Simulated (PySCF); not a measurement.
# Telling isomers of C5H7N3 apart by NMR

- J: B3LYP/pcJ-1 (spin–dipole term left out of most H,H and C,H couplings)
- structure optimised with GFN2-xTB
- σ from GIAO-PBE0/pcSseg-1
- program: PySCF
- a single conformation, non-relativistic Hamiltonian, isolated molecule, fast rotation and ring inversion assumed for equivalent nuclei

References, each an isolated molecule treated in the same way: TMS for $^{1}$H (σref 31.72) and $^{13}$C (σref 186.93). Multiplet labels drop J under 1 Hz and among equivalent protons, and merge close values. Unscaled 3J(H,H) run several per cent high. Shifts are as computed. Against solution values, carbons near 30 ppm lie about +3 ppm off and those near 130 ppm about +5 ppm. Of 1309 compounds with measured shifts, 239 miss one by over three times the rms of a fit or turn the order of signals round; such compounds aren't used in these exercises.

(1) Tabulate the signals of `CCc1cnnnc1`, `C=Cn1ncnc1C` and their relative energies.

(2) What is the quickest way to tell CCc1cnnnc1 from C=Cn1ncnc1C?

## Answers

(1) 
```tsv
SMILES	carbon types	δC	δH	E rel. (kcal/mol)
CCc1cnnnc1	1×C 2×CH 1×CH2 1×CH3	153.9, 140.7, 28.8, 21.5	9.17 (s, 2H), 2.51 (q, 2H), 1.25 (t, 3H)	30.0
C=Cn1ncnc1C	1×C 2×CH 1×CH2 1×CH3	155.7, 155.2, 132.7, 109.6, 13.7	7.78 (s, 1H), 7.05 (dd, 1H), 6.52 (dd, 1H), 5.24 (dd, 1H), 2.56 (s, 3H)	0.0
```

Energies are electronic energies at PBE0/pcSseg-1 on these geometries, without zero-point or thermal terms, each for the one conformer computed, which needn't be the lowest.

(2) Count the carbon signals: 4 against 5. The first has an sp3 CH2 on an aromatic ring at 28.8 ppm, the second a terminal =CH2 carbon at 109.6 ppm. Their most deshielded carbons lie at 153.9 and 155.7 ppm. In the proton spectra the most deshielded non-exchanging signals are 9.17 (s, 2H) and 7.78 (s, 1H).

Wall times with 15 atoms in the input: PBE0/pcSseg-1 NMR shielding (2 runs), 20 to 21 s each; B3LYP/pcJ-1 indirect spin-spin coupling (2 runs), 3.2 to 3.6 min each. They ran on one thread of Arm Neoverse V1 (where recorded). This isn't a like-for-like benchmark. Some hosts were shared, so the times are rough.
